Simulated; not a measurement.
One change: `[SeH][SiH]1CO1` becomes `Br[SiH]1CO1`.

PBE0-D4/def2-TZVP geometries, multiplicity 1. Each molecule was computed in one conformer, which needn't be the lowest.

Scalar relativity is left out up to krypton. Spin–orbit coupling is left out; it splits and shifts lone-pair levels of the heavy atoms by tenths of an eV.

| property | `[SeH][SiH]1CO1` |
| --- | --- |
| size of the dipole moment (B3LYP/def2-TZVPP) / D | 1.58 |
| LUMO energy (ωB97M-V/def2-TZVPP) / eV | 1.48 |
| HOMO energy (PBE0/def2-TZVPP) / eV | -7.23 |
| LUMO energy (B3LYP/def2-TZVPP) / eV | -0.63 |
| HOMO–LUMO gap (B3LYP/def2-TZVPP) / eV | 6.38 |
| HOMO energy (B3LYP/def2-TZVPP) / eV | -7.01 |

Question: What does the change do to each property? (Best estimate.)

Answer: the program gave:
| property | `Br[SiH]1CO1` | shift |
| --- | --- | --- |
| size of the dipole moment (B3LYP/def2-TZVPP) / D | 1.72 | 0.14 |
| LUMO energy (ωB97M-V/def2-TZVPP) / eV | 1.32 | -0.16 |
| HOMO energy (PBE0/def2-TZVPP) / eV | -7.83 | -0.60 |
| LUMO energy (B3LYP/def2-TZVPP) / eV | -0.69 | -0.06 |
| HOMO–LUMO gap (B3LYP/def2-TZVPP) / eV | 6.92 | 0.54 |
| HOMO energy (B3LYP/def2-TZVPP) / eV | -7.61 | -0.60 |

With PBE0 the HOMO falls by 0.60 eV and the LUMO falls by 0.09 eV, so the gap widens by about 0.51 eV. PBE moves the HOMO by -0.52 eV and ωB97M-V by -0.66 eV. The zero-point energy changes by -19.0 kJ/mol with -3 modes. Dipoles are sizes alone; their direction can turn.

Positive LUMOs are unbound, so they and the gaps depend on the basis.

B3LYP here is the variant with VWN-RPA as its local correlation; programs differ in this.

Wall-clock times of runs on species here (7 to 8 atoms): PBE0-D4/def2-TZVPP single point (2 runs), 2.1 to 3.1 s each; B97M-V/def2-TZVPP single point (2 runs), 7 to 9 s each; wB97M-V/def2-TZVPP single point (2 runs), 8 to 11 s each; PBE0-D4/def2-TZVP relaxation (2 runs), 20 to 25 s each; PBE0-D4/def2-TZVP vibrational analysis (2 runs), 79 s to 1.7 min each. They ran on 2 to 4 threads of AMD EPYC 7B13 or Arm Neoverse V2. The hosts were shared with other jobs. The program was a development build.
